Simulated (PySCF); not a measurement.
Cartesian coordinates (Å):
```xyz
7

O      2.0707    -0.2527     0.4329
C      0.9619    -0.1625     0.0698
C     -0.0866     0.7624    -0.4035
C     -0.8828    -0.3146    -0.4881
O     -0.0228    -1.3053    -0.0638
H     -0.1428     1.8187    -0.5848
H     -1.8976    -0.5460    -0.7723
```
Charge 0, spin multiplicity 1.

Q: What HOMO, LUMO and total energy does B3LYP-D3(BJ)/def2-TZVP (PySCF) give?

A: 
```yaml
HOMO: -7.34 eV
LUMO: -2.20 eV
total_energy: -266.0157 Ha
```
